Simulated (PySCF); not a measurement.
## Telling isomers of C6H12O apart by NMR

PySCF 2.14 calculation with geometry from PBE0-D3(BJ)/def2-SVP, J couplings at B3LYP/pcJ-1 (spin–dipole term left out of most H,H and C,H couplings) and shieldings: GIAO PBE0/pcSseg-1; no solvent, one conformer, fast rotation and ring inversion assumed for equivalent nuclei, non-relativistic.

Scale: TMS for 1H (σ = 31.27 ppm), 13C (σ = 184.41 ppm) (reference shieldings calculated alike). Multiplet labels drop J under 1 Hz and among equivalent protons, and merge close values. Unscaled 3J(H,H) run several per cent high. Vicinal couplings that depend on rotamer populations or ring flexing (ring, CH–CH, X–H and H–F types) are those of the one conformer. Shifts are as computed. Against solution values, carbons near 30 ppm lie about +2 ppm off and those near 130 ppm about +5 ppm. Of 1211 compounds with measured shifts, 218 miss one by over three times the rms of a fit or turn the order of signals round; such compounds aren't used in these exercises.

(1) Tabulate the signals of `CO/C=C\C(C)C`, `C/C=C(\C)COC` and their relative energies.

(2) What is the quickest way to tell CO/C=C\C(C)C from C/C=C(\C)COC?

Results:

(1) 
```json
{"SMILES": "CO/C=C\\C(C)C", "carbon types": "3×CH 3×CH3", "δC": "149.5, 120.0, 58.3, 25.5, 25.3", "δH": "5.73 (d, 1H), 4.19 (dd, 1H), 3.48 (s, 3H), 2.73 (d of sept, 1H), 0.91 (d, 6H)", "E rel. (kcal/mol)": "0.0"}
{"SMILES": "C/C=C(\\C)COC", "carbon types": "1×C 1×CH 1×CH2 3×CH3", "δC": "142.0, 131.6, 80.5, 55.6, 15.8, 13.4", "δH": "5.54 (qqt, 1H), 3.70 (quint, 2H), 3.01 (s, 3H), 1.75 (d of sext, 3H), 1.71 (quint, 3H)", "E rel. (kcal/mol)": "0.8"}
```

Energies are electronic energies at PBE0/pcSseg-1 on these geometries, without zero-point or thermal terms, each for the one conformer computed, which needn't be the lowest.

(2) Count the carbon signals: 5 against 6. The first has an allylic sp3 CH at 25.5 ppm, the second a fully substituted alkene carbon (C) at 142.0 ppm. Their most deshielded carbons lie at 149.5 and 142.0 ppm.

Wall times with 19 atoms in the input: PBE0/pcSseg-1 NMR shielding (2 runs), 22 to 23 s each; B3LYP/pcJ-1 indirect spin-spin coupling (2 runs), 86 to 97 s each. They ran on one thread (processor not recorded). This isn't a like-for-like benchmark.
